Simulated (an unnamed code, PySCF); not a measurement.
CH₇BO₄Si (SMILES C[Si](O)(O)B(O)O), singlet, geometry from GFN2-xTB, with bond 8-2 at 1.4 times its length. Base run: PySCF with CASSCF(2,2)/STO-3G.

Input for PySCF:
```python
from pyscf import gto, scf, mcscf
import numpy

mol = gto.Mole()
mol.atom = '''
    Si   -0.597614   -0.150612    0.046708
    C    -1.856516    1.288755   -0.090824
    O    -1.140493   -1.357235   -0.945477
    O    -0.688936   -0.822323    1.544333
    B     1.307763    0.294799   -0.153904
    O     1.763787    0.789579   -1.328926
    O     2.234885    0.128955    0.829316
    H    -3.288160    0.776963   -0.021992
    H    -1.728261    2.011184    0.709145
    H    -1.746863    1.824906   -1.028565
    H    -1.158085   -1.217187   -1.886805
    H    -1.483703   -1.287466    1.797389
    H     2.707194    0.970166   -1.330874
    H     1.901770   -0.234549    1.647960
'''
mol.basis = 'sto-3g'
mol.charge = 0
mol.spin = 0
mol.verbose = 4
mol.build()

mf = scf.RHF(mol)
mf.kernel()
mc = mcscf.CASSCF(mf, 2, 2)
mc.fix_spin_(ss=0.0)
mc.kernel()
occ = numpy.linalg.eigvalsh(mc.fcisolver.make_rdm1(mc.ci, mc.ncas, mc.nelecas))[::-1]
ss = mc.fcisolver.spin_square(mc.ci, mc.ncas, mc.nelecas)[0]
print('natural occupations', occ.round(4), ' <S^2>', round(ss, 4))
```

Programs used: unnamed code, PySCF; a row that names a program was run with it.

Variants of this job, named by their change:

```
change                                                ΔE vs base (kcal/mol)                      natural occupations  <S^2> of the state        outcome
----------------------------------------------------  ---------------------  ---------------------------------------  ------------------  -------------
base                                                                  0.000                                1.99 0.01                0.00      converged
code = unnamed; correction = SC-NEVPT2, all electrons                 -181.8                                        -                   -      converged
fix_spin_ = off                                                       0.000                                1.99 0.01                0.00      converged
correction = SC-NEVPT2                                               -175.1                                1.99 0.01                0.00      converged
solver = newton                                                       0.248                                1.98 0.02                0.00      converged
active space = 6 electrons, 4 orbitals                                    -                                        -                   -  not converged
active space = 6 electrons, 5 orbitals                                    …                                        …                0.00      converged
active space = 4 electrons, 5 orbitals                                    …                                        …                0.00      converged
orbitals = fixed (CASCI)                                                  …                                2.00 0.00                0.00      converged
active space = 8 electrons, 8 orbitals                               -45.37  1.99 1.98 1.98 1.92 0.08 0.03 0.02 0.01                0.00      converged
orbitals = fixed (CASCI); correction = SC-NEVPT2                     -172.9                                2.00 0.00                0.00      converged
```

Question: Complete the blanks.

Answer: 
- active space = 6 electrons, 5 orbitals, ΔE vs base (kcal/mol): -29.29
- active space = 6 electrons, 5 orbitals, natural occupations: 2.00 1.98 1.92 0.08 0.02
- active space = 4 electrons, 5 orbitals, ΔE vs base (kcal/mol): -26.55
- active space = 4 electrons, 5 orbitals, natural occupations: 1.98 1.92 0.08 0.02 0.00
- orbitals = fixed (CASCI), ΔE vs base (kcal/mol): 6.38

Active orbitals are taken around the Fermi level unless the row says otherwise; CASSCF can end in different local minima, and two programs can end on different orbitals. The base run's active pair is not that of the stretched C–H bond, so ΔE is measured from a solution that leaves this bond uncorrelated.
